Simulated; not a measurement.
Reactions of `CN[BH][SnH3]`.

Calculated with an electronic-structure code (gas phase, PBE0-D4/def2-TZVP geometries, no zero-point term in ΔE). CBS: MP2 limit from def2 TZ/QZ plus the TZ coupled-cluster correction, frozen cores. This one scheme is used for every species, atoms too. For atomizations the MP2-based limit and the directly extrapolated one differ by several kJ/mol either way, and by 10 to 25 for some Ge, Se and Sn compounds, so smaller differences from it don't rank the levels. DFT in def2-TZVPP. No spin–orbit coupling; open shells (•) take unrestricted orbitals. Spin–orbit coupling would lower the free atoms: a little for B, C; strongly for Sn. def2 core potentials past Kr. Bonds to Sn are less sure, by a few kJ/mol each and by 10 to 20 or more in all where they break to atoms, as the def2 sets lack core-valence functions. Each species was taken in one conformer, which may not be the lowest.

```tsv
reaction	r2SCAN-D4 (kJ/mol)	B2PLYP (kJ/mol)	HF/CBS(def2) (kJ/mol)
`CN[BH][SnH3]` + `[SiH3]C1=CO1` → `[SnH3][C]1=CO1` + `CNB[SiH3]`	32	32	27
`CN[BH][SnH3]` + H₂ → `BNC` + `[SnH4]`	-21	-28	-55
`CN[BH][SnH3]` + H₂O → `CNBO` + `[SnH4]`	-119	-120	-141
`CN[BH][SnH3]` + HCl → `CNBCl` + `[SnH4]`	-96	-95	-110
`CN[BH][SnH3]` + H–F → `[F][SnH3]` + `BNC`	-62	-65	-89
`CN[BH][SnH3]` + NH₃ → `CNBN` + `[SnH4]`	-89	-90	-108
`CN[BH][SnH3]` + H₂S → `CNBS` + `[SnH4]`	-72	-68	-76
`CN[BH][SnH3]` + `CC` → `CC[BH][SnH3]` + CH₃NH₂	166	169	158
`CN[BH][SnH3]` → B• + C• + 8 H• + N• + Sn•	3918	3880	2874
`CN[BH][SnH3]` → `N[BH][SnH3]` + `[CH2]` (triplet)	385	400	262
```

Problem. Give the CCSD(T)/CBS values in the same order. (Estimate.)

Solution. The program gave: 32, -15, -102, -84, -49, -76, -59, 164, 3925, 409 kJ/mol.

Largest T1 diagnostic: 0.026, for `[SnH3][C]1=CO1`, so its coupled-cluster energy is less sure.

Wall times of runs on species here (2 to 13 atoms): PBE0-D4/def2-TZVPP single point (22 runs), 0.05 to 4.3 s each; r2SCAN-D4/def2-TZVPP single point (22 runs), 0.2 to 7 s each; PBE0-D4/def2-TZVP relaxation (22 runs), 0.15 to 61 s each; CCSD(T)/def2-TZVPP single point (22 runs), 0.1 s to 9.9 min each; PBE0-D4/def2-TZVP vibrational analysis (21 runs), 0.15 s to 3.5 min each. They ran on 2 to 4 threads of various AMD EPYC and Arm Neoverse processors (where recorded). Some hosts were shared with other jobs. The program was a development build.
